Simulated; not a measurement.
Excited configurations of Bh2+: one electron is placed in a higher orbital outside [Rn] 5f14 6d4. The ground configuration is [Rn] 5f14 6d4 7s1. Method: scalar-relativistic Kohn-Sham, r2SCAN, spin-polarised, spherical densities, finite nucleus; open shells are filled with parallel spins first (spin-orbit coupling, left out, can overturn this in heavy ions); meta-GGA in the generalised Kohn-Sham scheme; Fermi nuclear charge, rms radius 5.97 fm (estimated from 0.836 A^(1/3) + 0.57 fm); computed with a radial shooting solver on a logarithmic mesh with Libxc functionals. Excitation = E - E(ground); binding = E(ion) - E, where the ion is the core of charge +3; n* = 3/sqrt(2 binding) in atomic units, and the quantum defect is n - n*.

\begin{tabular}{lrrrrr}
outer orbital & excitation (eV) & binding (eV) & n* & eigenvalue (eV) & <r> (bohr) \\ \hline
6f & 19.835 & 8.310 & 3.839 & -6.447 & 5.174 \\
7p & 10.336 & 17.808 & 2.622 & -15.048 & 3.375 \\
7d & 17.809 & 10.335 & 3.442 & -8.564 & 5.177 \\
7f & 22.667 & 5.477 & 4.728 & -4.511 & 9.311 \\
\end{tabular}

The Delta-SCF ionisation energy is 28.144 eV (NIST Atomic Spectra Database: 26.7 eV, semi-empirical). Self-interaction in the functional shifts the binding energies and quantum defects, so they are the method's values and not measured ones. Open shells are spherical and high-spin; term and fine-structure splittings are not resolved. Spin-orbit splitting is averaged out at the scalar-relativistic level.

Run times: 6 timed runs behind this took 0.39 to 0.5 s of wall time each (median 0.43 s), on one thread (processor not recorded).
